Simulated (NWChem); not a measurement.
|  | SMILES | formula | geometry optimised at |
|---|---|---|---|
| A | C[SiH](C)P | C2H9PSi | B3LYP/6-31G* (spherical d) |
| B | [Cl][Ag] | AgCl | PBE-D3(BJ)/def2-SVP |
| C | [Cd]([CH3])[F] | CH3CdF | PBE0/def2-SVP |
| D | [F][Sb]([F])[F] | SbF3 | PBE0/def2-SVP |

**Question.** Rank by vertical ionisation energy (ΔSCF), lowest first, as NWChem gives it at PBE0/def2-SVP; def2 core potentials past Kr. Flexible species stand in one conformer each, which need not be the lowest.

**Answer.** A (9.19 eV), B (9.95 eV), C (10.68 eV), D (13.68 eV)
